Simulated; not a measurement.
Species: Mt. Configuration: [Rn] 5f14 6d7 7s2 (a chosen configuration; the ground configuration is not known). Calculated with a radial shooting solver on a logarithmic mesh with Libxc functionals: Dirac Kohn-Sham, LDA (Slater exchange, Perdew-Wang correlation), spin-unpolarised, spherical densities, finite nucleus; open shells fill j = l - 1/2 first; Fermi nuclear charge, rms radius 6.02 fm (estimated from 0.836 A^(1/3) + 0.57 fm).

Unscreened Slater integrals over Kohn-Sham orbitals (eV). Large and small components are both included.

integral,value
"F0(6d5/2,6d5/2)",11.887
"F2(6d5/2,6d5/2)",6.1082
"F4(6d5/2,6d5/2)",4.0111
"F0(6d5/2,6d3/2)",12.424
"F2(6d5/2,6d3/2)",6.3881
"G2(6d5/2,6d3/2)",6.3515
"G4(6d5/2,6d3/2)",4.1868
"F0(6d5/2,7s1/2)",10.066
"G2(6d5/2,7s1/2)",3.9154
"F0(6d5/2,6p3/2)",14.102
"F2(6d5/2,6p3/2)",6.6434
"G1(6d5/2,6p3/2)",7.4347
"G3(6d5/2,6p3/2)",4.6315
"F0(6d3/2,6d3/2)",13.040
"F2(6d3/2,6d3/2)",6.7747
"F0(6d3/2,7s1/2)",10.353
"G2(6d3/2,7s1/2)",3.5232
"F0(6d3/2,6p3/2)",15.032
"F2(6d3/2,6p3/2)",7.4377
"G1(6d3/2,6p3/2)",8.8083
"G3(6d3/2,6p3/2)",5.4824
"F0(7s1/2,7s1/2)",9.0855
"F0(7s1/2,6p3/2)",11.118
"G1(7s1/2,6p3/2)",1.5133
"F0(6p3/2,6p3/2)",18.413
"F2(6p3/2,6p3/2)",10.064

Cost: the calculation behind this needed 0.2 s on one thread of Arm Neoverse V2. The host was shared, so the time is rough.
